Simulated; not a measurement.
Results of a calculation; reference values are marked as such.
Species: the radium ion Ra22+. Configuration: [Kr] 4d10 4f14 5s2 5p4.

Level of theory: scalar-relativistic Kohn-Sham, PBE, spin-polarised, spherical densities, finite nucleus; open shells are filled with parallel spins first (spin-orbit coupling, left out, can overturn this in heavy ions); Fermi nuclear charge, rms radius 5.7211 fm (a radial shooting solver on a logarithmic mesh with Libxc functionals).

Energy parts (hartree):
total: -24779.5322
kinetic: 28642.8049
electron-nucleus: -61039.6364
Hartree: 8033.7076
exchange-correlation: -416.4082

Orbitals (lengths in bohr, moments of r in powers of bohr; r(90%) holds 90 % of the orbital's charge):
| orbital | occ. | eigenvalue (hartree) | r(90%) | <r> | <1/r> |
|---|---|---|---|---|---|
| 1s up | 1 | -3845.859 | 0.0269 | 0.01457 | 113.5 |
| 1s down | 1 | -3845.839 | 0.0269 | 0.01457 | 113.5 |
| 2s up | 1 | -722.6342 | 0.0954 | 0.06120 | 26.72 |
| 2s down | 1 | -722.6237 | 0.0954 | 0.06120 | 26.72 |
| 2p up | 3 | -612.2864 | 0.0921 | 0.05638 | 22.83 |
| 2p down | 3 | -612.2702 | 0.0921 | 0.05638 | 22.83 |
| 3s up | 1 | -193.3721 | 0.232 | 0.1577 | 9.891 |
| 3s down | 1 | -193.3595 | 0.232 | 0.1577 | 9.891 |
| 3p up | 3 | -162.3389 | 0.241 | 0.1609 | 8.783 |
| 3p down | 3 | -162.3247 | 0.241 | 0.1609 | 8.783 |
| 3d up | 5 | -133.5371 | 0.226 | 0.1461 | 8.191 |
| 3d down | 5 | -133.5232 | 0.226 | 0.1461 | 8.191 |
| 4s up | 1 | -61.24871 | 0.490 | 0.3425 | 4.314 |
| 4s down | 1 | -61.22569 | 0.489 | 0.3425 | 4.314 |
| 4p up | 3 | -51.03224 | 0.529 | 0.3664 | 3.841 |
| 4p down | 3 | -51.00747 | 0.528 | 0.3662 | 3.842 |
| 4d up | 5 | -40.11694 | 0.562 | 0.3799 | 3.479 |
| 4d down | 5 | -40.08810 | 0.561 | 0.3796 | 3.481 |
| 4f up | 7 | -28.33003 | 0.585 | 0.3775 | 3.146 |
| 4f down | 7 | -28.29707 | 0.583 | 0.3768 | 3.150 |
| 5s up | 1 | -25.97542 | 0.959 | 0.6869 | 2.037 |
| 5s down | 1 | -25.82744 | 0.959 | 0.6861 | 2.042 |
| 5p up | 3 | -22.50764 | 1.05 | 0.7474 | 1.830 |
| 5p down | 1 | -22.35196 | 1.05 | 0.7476 | 1.831 |

The highest occupied level is 5p down at -608.23 eV. The electron density at the nucleus is 4.849e+06 e/bohr^3 (large components only). The density falls to 0.001 e/bohr^3 at r = 1.64 bohr. The spin density at the nucleus is -35.42 e/bohr^3 (1s -15.17, 2s 4.57, 3s 5.89, 4s 2.47, 5s -33.18). Summed over all electrons, <r^2> = 9.221 bohr^2, which gives a Langevin (diamagnetic) susceptibility term of -7.3 x 10^-6 cm^3/mol.

Cost: the calculation behind this took 0.26 s on one thread (processor not recorded).
